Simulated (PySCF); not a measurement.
**State search for AtCl**

Unrestricted PBE0; PySCF, scalar-relativistic core potentials, basis sets At def2-TZVPP with ECP60, Cl def2-TZVPP. Outer shells of the fragments: At 5d10 6s2 6p5; Cl 3s2 3p5.

Followed along the bond (rough minima from three points):

| 2Ms+1 | unpaired | ⟨S²⟩ at the start | R at minimum (Å) | Te (eV) |
| --- | --- | --- | --- | --- |
| 1 | none | 0.00 | 2.42 | 0.00 |
| 3 | σ ↑, π ↑ | 2.01 | none in the scan | ≤ 1.46 |

Solutions found at the starting distance of 2.395 Å, counted from the lowest of them; the search is not exhaustive and high or unbound solutions are not listed, so other states can lie among these:

```json
{"2Ms+1": "1", "unpaired": "none", "term": "¹Σ⁺", "E (eV)": "0.00", "⟨S²⟩": "0.00", "⟨Lz²⟩": "0.00", "μ (D)": "-1.79"}
{"2Ms+1": "3", "unpaired": "σ ↑, π ↑", "term": "³Π", "E (eV)": "1.90", "⟨S²⟩": "2.01", "⟨Lz²⟩": "1.01", "μ (D)": "-1.93"}
{"2Ms+1": "1", "unpaired": "σ ↑, π ↓", "term": "mixed", "E (eV)": "2.14", "⟨S²⟩": "1.01", "⟨Lz²⟩": "1.01", "μ (D)": "-1.81"}
{"2Ms+1": "3", "unpaired": "π ↑↑", "term": "³Σ⁻", "E (eV)": "4.68", "⟨S²⟩": "2.01", "⟨Lz²⟩": "0.00", "μ (D)": "-1.58"}
{"2Ms+1": "1", "unpaired": "π ↑↓", "term": "mixed", "E (eV)": "4.92", "⟨S²⟩": "1.01", "⟨Lz²⟩": "2.02", "μ (D)": "-1.44"}
{"2Ms+1": "3", "unpaired": "σ ↑↑", "term": "³Σ⁺", "E (eV)": "5.29", "⟨S²⟩": "2.01", "⟨Lz²⟩": "0.00", "μ (D)": "0.97"}
{"2Ms+1": "1", "unpaired": "none", "term": "mixed", "E (eV)": "5.69", "⟨S²⟩": "0.00", "⟨Lz²⟩": "2.01", "μ (D)": "-1.19"}
{"2Ms+1": "3", "unpaired": "π ↑↑", "term": "mixed", "E (eV)": "6.57", "⟨S²⟩": "2.01", "⟨Lz²⟩": "2.02", "μ (D)": "1.59"}
```

A term symbol is given only where ⟨S²⟩ and ⟨Lz²⟩ are close to those of a pure state; real π, δ and φ orbitals otherwise mix terms. A positive dipole means At(−)Cl(+).

Spin–orbit coupling is left out, which matters for elements this heavy, above all for dissociation energies. Counting both spins, an empty level lies below a filled one in some of these solutions, because spin and occupation are held.

Timing: the PySCF run behind this (2 atoms in its input) took 46 s on one thread (processor not recorded).
